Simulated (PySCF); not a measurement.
## Correlation energy of Am+ (americium, charge +1)

[Rn] 5f7 7s1, high-spin 9S determinant. Computed with PySCF 2.14 in cc-pVDZ-X2C (9s8p6d4f1g, 100 functions), with scalar relativity by spin-free X2C-1e. Frozen: [Xe] 4f14 5d10; 16 electrons correlated.

MP2 pair energies summed by pair of shells (mhartree):

```csv
pair,energy,share (%)
5f-6p,-182.35,38.8
5f-5f,-99.66,21.2
6p-6p,-97.93,20.8
5f-6s,-28.55,6.1
6s-6p,-25.61,5.4
6p-7s,-19.68,4.2
5f-7s,-11.38,2.4
6s-6s,-4.00,0.9
6s-7s,-0.90,0.2
```

Total MP2 correlation energy: -470.05 mhartree.

Same-spin part -228.61 and opposite-spin part -241.44 mhartree; SCS-MP2 scales them by 1/3 and 6/5 to -365.93 mhartree.
